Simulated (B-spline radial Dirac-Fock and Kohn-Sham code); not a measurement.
X-ray form factors of radon in several charge states

Model: relativistic Hartree-Fock (Dirac-Fock) wave functions, averaged over the configuration. Program: an atomic code on a B-spline grid.

Configurations: Rn⁷³⁺ [Ne] 3s2 3p1; Rn⁷⁷⁺ [He] 2s2 2p5; Rn⁷⁸⁺ [He] 2s2 2p4. The first column is f₀ of Rn⁷³⁺, the others are differences from it.

| s (Å⁻¹) | Rn⁷³⁺ | Δ Rn⁷⁷⁺ | Δ Rn⁷⁸⁺ |
| --- | --- | --- | --- |
| 0 | 13.000 | -4.000 | -5.000 |
| 0.1 | 12.992 | -3.994 | -4.994 |
| 0.2 | 12.967 | -3.976 | -4.975 |
| 0.3 | 12.927 | -3.946 | -4.943 |
| 0.4 | 12.870 | -3.904 | -4.899 |
| 0.5 | 12.799 | -3.852 | -4.844 |
| 0.7 | 12.611 | -3.715 | -4.700 |
| 0.9 | 12.370 | -3.540 | -4.516 |
| 1.1 | 12.082 | -3.335 | -4.299 |
| 1.4 | 11.581 | -2.984 | -3.927 |

Values without a named source are computed, but for edge energies of neutral atoms, which are taken from tables.
